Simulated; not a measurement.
Pt2+, 76 electrons, occupied as [Kr] 4d10 4f14 5s1 5p6 5d8 6d1 (not the ground configuration). All-electron calculation, Dirac Kohn-Sham, exchange-only PBE, spin-unpolarised, spherical densities, finite nucleus; open shells are shared between the two j in proportion to 2j + 1; Fermi nuclear charge, rms radius 5.427 fm. Program: a radial shooting solver on a logarithmic mesh with Libxc functionals.

Radial electron density D(r) = 4 pi r^2 rho(r):

```
   r/bohr * D(r) (the largest magnitude, 144, reaches the edge; | marks zero)
 0.001223 |    *
 0.001685 |       *
  0.00232 |           *
 0.003195 |                 *
 0.004365 |                         *
 0.006011 |                                 *
 0.008279 |                                       *
   0.0114 |                                          *
   0.0157 |                                        *
  0.02162 |                                     *
  0.02978 |                                        *
    0.041 |                                                  *
  0.05647 |                                                      *
  0.07776 |                                              *
   0.1062 |                                            *
   0.1463 |                                                  *
   0.2015 |                                      *
   0.2775 |                           *
   0.3821 |                                *
   0.5262 |                      *
   0.7246 |         *
   0.9979 |      *
    1.374 |   *
    1.893 | *
    2.606 *
    3.561 *
    4.903 *
    6.753 *
    9.299 *
    12.81 *
```

D(r) has 4 maxima, at r = 0.0117, 0.0530, 0.146, 0.385 bohr, and minima at 0.0227, 0.0942, 0.271 bohr, inside which lie 2.02, 11.04, 29.97 electrons.

Run time: the run behind this took 0.16 s of wall time on one thread (processor not recorded).
